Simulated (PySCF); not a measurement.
Molecule: SMILES Clc1ccccn1, C$_{5}$H$_{4}$ClN.

Geometry:
```csv
atom,x (Å),y (Å),z (Å)
Cl1,4.127,-2.382,-0.808
C2,2.604,-1.549,-0.741
C3,2.611,-0.151,-0.685
C4,1.379,0.488,-0.634
C5,0.213,-0.278,-0.639
C6,0.340,-1.663,-0.698
N7,1.516,-2.286,-0.748
H8,3.553,0.398,-0.683
H9,1.330,1.579,-0.589
H10,-0.774,0.187,-0.600
H11,-0.549,-2.304,-0.704
```

Spin–spin couplings on one PBE0-D3(BJ)/def2-SVP geometry, PySCF, gas phase, non-relativistic, equivalent pairs averaged (spin–dipole term only in couplings to heteroatoms); isotopes 13C, 1H; functional B3LYP.

How do the couplings (Hz) change with the basis set? Times are CPU seconds on shared hosts with different chips, so compare them loosely. Far from the basis limit: pcJ-0, 6-31G*, def2-TZVP, cc-pVTZ.

## Answers


| basis set | functions | 1J(C6,H11) | 1J(C3,H8) | 1J(C5,H10) | 1J(C4,H9) | 1J(C2,C3) | 1J(C3,C4) | 1J(C4,C5) | core-s |
| --- | --- | --- | --- | --- | --- | --- | --- | --- | --- |
| pcJ-0 | 107 | 170.8 | 163.8 | 157.8 | 154.6 | 52.2 | 47.8 | 47.7 | 17 |
| 6-31G* | 110 | 182.2 | 169.3 | 163.1 | 162.2 | 88.2 | 81.6 | 81.1 | 14 |
| pcJ-1 | 233 | 190.3 | 178.6 | 173.0 | 170.0 | 72.0 | 60.7 | 60.4 | 33 |
| def2-TZVP | 247 | 181.2 | 169.9 | 164.3 | 161.3 | 71.7 | 59.3 | 59.3 | 62 |
| cc-pVTZ | 270 | 171.4 | 161.1 | 155.8 | 153.8 | 72.9 | 60.8 | 59.9 | 55 |

The Fermi-contact term samples the wavefunction at the nucleus, which is why sets with added tight s functions (names with J) are made for couplings.
